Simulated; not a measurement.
Computed with an electronic-structure code on PBE0-D4/def2-TZVP structures; ΔE is electronic, products minus reactants. CCSD(T)/CBS is the MP2 limit (def2-TZVPP, def2-QZVPP) plus CCSD(T) − MP2 in def2-TZVPP, frozen cores. One conformer a species, not always the lowest.

`O[SiH2][SiH2]P` + `C1N[SiH2]1` → `PN1C[SiH2]1` + `O[SiH2][SiH3]`  (cleavage of the P–Si bond)

| species | CCSD(T)/CBS(def2) energy (Eh) |
| --- | --- |
| `O[SiH2][SiH2]P` | -998.51756 |
| `C1N[SiH2]1` | -384.79623 |
| `PN1C[SiH2]1` | -726.33407 |
| `O[SiH2][SiH3]` | -656.96789 |

Task: Work out ΔE.

Result: ΔE = (-726.33407) + (-656.96789) − (-998.51756) − (-384.79623) = 0.01183 Eh = +31.1 kJ/mol.

Largest T1 diagnostic among the species: 0.013.

In def2-TZVPP, CCSD(T) changes the Hartree–Fock value by +18.9 kJ/mol (the triples alone add +2.5 kJ/mol) and MP2 changes it by +16.1 kJ/mol.

Wall times of runs on species here: PBE0-D4/def2-TZVP vibrational analysis (3 runs), 72 s to 3.1 min each. They ran on 2 threads of AMD EPYC 7R13 or Arm Neoverse V1. Shared hosts; development build.
